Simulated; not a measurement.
Values are calculated unless marked as measured or tabulated.
Exchange energies: the exact (Fock) value of the Kohn-Sham orbitals and density-functional approximations, in hartree. Species: Yb+ [Xe] 4f14 6s1; K [Ar] 4s1; Ru3+ [Kr] 4d5; No [Rn] 5f14 7s2. Level of theory: non-relativistic Kohn-Sham, r2SCAN, spin-polarised, spherical densities, point nucleus; meta-GGA in the generalised Kohn-Sham scheme (a radial shooting solver on a logarithmic mesh with Libxc functionals). Every spin shell is full or empty, so the densities are truly spherical. Functionals are evaluated on that one density, not self-consistently.

| functional | Yb+ | K | Ru3+ | No |
|---|---|---|---|---|
| exact | -275.801 | -32.6688 | -128.402 | -511.803 |
| LDA | -265.28 | -30.211 | -121.73 | -494.56 |
| PBE | -275.54 | -32.486 | -127.78 | -510.29 |
| PBEsol | -271.24 | -31.573 | -125.28 | -503.65 |
| PW91 | -276.64 | -32.625 | -128.32 | -512.16 |
| OPTX | -281.27 | -32.701 | -129.75 | -523.12 |
| SOGGA | -271.22 | -31.562 | -125.26 | -503.62 |
| EV93 | -275.23 | -32.963 | -128.10 | -509.07 |
| revTPSS | -273.96 | -32.485 | -127.21 | -507.43 |
| r2SCAN | -275.92 | -32.671 | -128.28 | -510.74 |
| MS2 | -274.66 | -32.671 | -127.68 | -508.49 |
| TASK | -270.87 | -31.694 | -125.43 | -503.43 |
| MVS | -276.50 | -32.611 | -128.46 | -512.11 |

Timing: 4 timed runs behind this needed 0.19 to 0.39 s of wall time each, on one thread (processor not recorded).
